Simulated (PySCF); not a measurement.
Geometry:
```tsv
atom	x (Å)	y (Å)	z (Å)
Cu1	0.020	-0.483	0.183
As2	0.049	-0.663	2.426
H3	1.032	0.164	3.223
H4	0.324	-1.988	3.100
H5	-1.187	-0.300	3.218
O6	-0.004	-0.440	-1.599
C7	-0.022	0.653	-2.427
H8	-0.936	1.288	-2.332
H9	0.011	0.343	-3.494
H10	0.839	1.350	-2.294
```

Geometry: PBE0-D3(BJ)/def2-SVP; GIAO shifts from PySCF 2.14, gas phase, non-relativistic, averaged over equivalent atoms.

At PBE0/pcSseg-1 (pcSseg-2 on Cu) (178 basis functions, 39 s wall time on 1 thread of an Arm Neoverse V1, shared host):
| atoms | δ (ppm) |
| --- | --- |
| As2 | 142.2 |
| H8/H9/H10 | 4.12 |
| H3/H4/H5 | 3.70 |
| O6 | 35.5 |
| C7 | 60.8 |

Referencing at the same level of theory: AsH3 for 75As (1910.42 ppm); 1H (31.27 ppm), 13C (184.41 ppm) vs TMS; H2O for 17O (334.56 ppm).

What do these become at B3LYP/pcSseg-1 (pcSseg-2 on Cu)?

## Answers


| atoms | δ at B3LYP/pcSseg-1 (pcSseg-2 on Cu) | change |
| --- | --- | --- |
| As2 | 142.3 | +0.1 |
| H8/H9/H10 | 4.22 | +0.10 |
| H3/H4/H5 | 3.64 | -0.06 |
| O6 | 50.8 | +15.3 |
| C7 | 62.3 | +1.5 |

Referencing at the same level of theory: AsH3 for 75As (σref 1863.78); 1H (σref 31.38), 13C (σref 179.24) vs TMS; 17O (σref 334.04) vs H2O.

The largest change is at O6 (oxygen bonded to C, Cu). Cost: 178 basis functions, 28 s wall time on 1 thread of an Arm Neoverse V1, shared host.

Relativistic effects, spin–orbit coupling among them, are left out; they matter for As and for the light atoms bonded to it. Experimental scales use liquid or dissolved standards, which lie at an offset from isolated H2O (liquid H2O: subtract about 36 ppm).
